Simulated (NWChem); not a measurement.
System: C₄H₁₀As, doublet; SMILES CC([AsH])(C)C

Input file for NWChem:

```
start job
memory heap 200 mb stack 900 mb global 1100 mb
geometry units angstroms noautoz
  C      0.716614    -1.307599     1.261232
  C     -0.009516    -0.817953     0.000106
  C      0.712945    -1.307352    -1.263229
  C     -1.469724    -1.295782     0.002174
  As    -0.046173     1.211210     0.000246
  H      0.720678    -2.421112     1.288671
  H      0.220332    -0.954400     2.188346
  H      1.771944    -0.968253     1.286986
  H      0.213929    -0.954025    -2.188825
  H      0.716986    -2.420861    -1.290862
  H      1.768182    -0.967956    -1.292017
  H     -2.020181    -0.942028    -0.893882
  H     -2.017531    -0.942345     0.899977
  H     -1.509553    -2.407311     0.002037
  H      1.497969     1.327919    -0.001261
end
basis spherical
  * library 6-311g**
end
dft
  odft
  mult 2
  xc xpbe96 cpbe96
  iterations 150
  semidirect filesize 400000000
  mulliken
end
task dft energy
```

Excerpt of the output:

```
             Northwest Computational Chemistry Package (NWChem) 7.3.0
             --------------------------------------------------------

 CS  symmetry detected

                             Geometry "geometry" -> ""
                             -------------------------

 Output coordinates in angstroms (scale by  1.889725989 to convert to a.u.)

  No.       Tag          Charge          X              Y              Z
 ---- ---------------- ---------- -------------- -------------- --------------
    1 C                    6.0000     0.71145706    -1.31225857     1.26223167
    2 C                    6.0000    -0.00901380    -0.81712318     0.00000000
    3 C                    6.0000     0.71145706    -1.31225857    -1.26223167
    4 C                    6.0000    -1.47289166    -1.28359217     0.00000000
    5 As                  33.0000    -0.02990358     1.21226339     0.00000000
    6 H                    1.0000     0.70685775    -2.42576745     1.28976767
    7 H                    1.0000     0.21656737    -0.95513958     2.18858754
    8 H                    1.0000     1.76934651    -0.98109721     1.28950270
    9 H                    1.0000     0.21656737    -0.95513958    -2.18858754
   10 H                    1.0000     0.70685775    -2.42576745    -1.28976767
   11 H                    1.0000     1.76934651    -0.98109721    -1.28950270
   12 H                    1.0000    -2.01926029    -0.92574067    -0.89693035
   13 H                    1.0000    -2.01926029    -0.92574067     0.89693035
   14 H                    1.0000    -1.52135569    -2.39477816     0.00000000
   15 H                    1.0000     1.51509935     1.31697116     0.00000000

 Effective nuclear repulsion energy (a.u.)     348.4604957138

      Symmetry information
      --------------------

 Group name             Cs
 Group number              2
 Group order               2
 No. of unique centers    10

  pbe96 is a nonlocal functional; adding pw91lda local functional.

                                 NWChem DFT Module
                                 -----------------

 Summary of "ao basis" -> "ao basis" (spherical)
 ------------------------------------------------------------------------------
       Tag                 Description            Shells   Functions and Types
 ---------------- ------------------------------  ------  ---------------------
 C                          6-311g**                 8       18   4s3p1d
 As                         6-311g**                18       44   8s7p3d
 H                          6-311g**                 4        6   3s1p

      Symmetry analysis of basis
      --------------------------

        a'        109
        a"         67

            General Information
            -------------------
          SCF calculation type: DFT
          Wavefunction type:  spin polarized.
          No. of atoms     :    15
          No. of electrons :    67
           Alpha electrons :    34
            Beta electrons :    33
          Charge           :     0
          Spin multiplicity:     2
          Use of symmetry is: on ; symmetry adaption is: on
          Maximum number of iterations: 150
          AO basis - number of functions:   176
                     number of shells:    90
          Convergence on energy requested:  1.00D-06
          Convergence on density requested:  1.00D-05
          Convergence on gradient requested:  5.00D-04

              XC Information
              --------------
          PerdewBurkeErnzerhof Exchange Functional  1.000
            Perdew 1991 LDA Correlation Functional  1.000 local
           PerdewBurkeErnz. Correlation Functional  1.000 non-local

             Grid Information
             ----------------
          Grid used for XC integration:  medium
          Radial quadrature: Mura-Knowles
          Angular quadrature: Lebedev.
          Tag              B.-S. Rad. Rad. Pts. Rad. Cut. Ang. Pts.
          ---              ---------- --------- --------- ---------
          C                   0.70       49          11.0       434
          As                  1.15      112          11.0       590
          H                   0.35       45          12.0       434
          Grid pruning is: on
          Number of quadrature shells:   529
          Spatial weights used:  Erf1

      Superposition of Atomic Density Guess
      -------------------------------------

 Sum of atomic energies:       -2389.76848604

      Non-variational initial energy
      ------------------------------

 Total energy =   -2392.758201
 1-e energy   =   -4014.748034
 2-e energy   =    1273.529337
 HOMO         =      -0.168106
 LUMO         =       0.042441

   Symmetry analysis of molecular orbitals - initial alpha
   -------------------------------------------------------

  Numbering of irreducible representations:

     1 a'          2 a"

  Orbital symmetries:

     1 a'          2 a'          3 a'          4 a'          5 a"
     6 a'          7 a'          8 a"          9 a'         10 a'
    11 a'         12 a'         13 a"         14 a'         15 a'
    16 a'         17 a"         18 a"         19 a'         20 a'
    21 a"         22 a'         23 a'         24 a'         25 a"
    26 a'         27 a'         28 a"         29 a"         30 a'
    31 a"         32 a'         33 a'         34 a"         35 a'
    36 a'         37 a'         38 a"         39 a'         40 a'
    41 a"         42 a'         43 a"         44 a'

   Symmetry analysis of molecular orbitals - initial beta
   ------------------------------------------------------

  Numbering of irreducible representations:

     1 a'          2 a"

  Orbital symmetries:

[...]
```

Level: PBE/6-311G** (spherical d), spin-unrestricted. The geometry was optimised at PBE-D3(BJ)/def2-SVP, spin-unrestricted. No frequency run checked for a minimum. No stability test was run on the SCF state.
